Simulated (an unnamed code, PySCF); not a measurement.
(E)-1-chloro-1-fluoroprop-1-ene (C3H4ClF), SMILES C/C=C(\F)Cl. Atoms are numbered in the order given.

```xyz
9

C      0.2671     2.3993     0.0000
C      0.7048     0.9662     0.0000
C     -0.1345    -0.0695     0.0000
F     -1.4598     0.0697     0.0000
Cl     0.3445    -1.7344     0.0000
H      0.6564     2.9294     0.8859
H     -0.8279     2.4877     0.0000
H      0.6564     2.9294    -0.8859
H      1.7717     0.7346     0.0000
```
Charge 0, spin multiplicity 1.

Coordinates come from a B3LYP-D3(BJ)/def2-SVP optimisation.

Vertical ionisation energy (IE) and electron affinity (EA) in eV. Rows of orbital energies are one-electron estimates. Where ΔSCF, EOM or ADC give a negative EA the extra electron is unbound and the value depends on the basis.

```
level                                                                  IE     EA
-------------------------------------------------------------------  ----  -----
−ε(HOMO), −ε(LUMO), ωB97X/def2-TZVP (PySCF)                          9.52  -2.40
−ε(HOMO), −ε(LUMO), PBE/def2-TZVP (PySCF)                            5.97   0.82
ΔSCF, PBE0/def2-SVPD (unnamed code), final states of multiplicity 2 and 2  9.47  -1.72
ΔSCF, PBE/def2-SVPD (unnamed code), final states of multiplicity 2 and 2   9.27  -1.48
```

Q: What vertical singlet–triplet gap does ΔSCF give with PBE0/def2-SVPD (unnamed code) and with PBE/def2-SVPD (unnamed code)? (Estimate from the structure and the level; the computed values follow.)

A: 4.14 and 4.23 eV (triplet above singlet where positive).
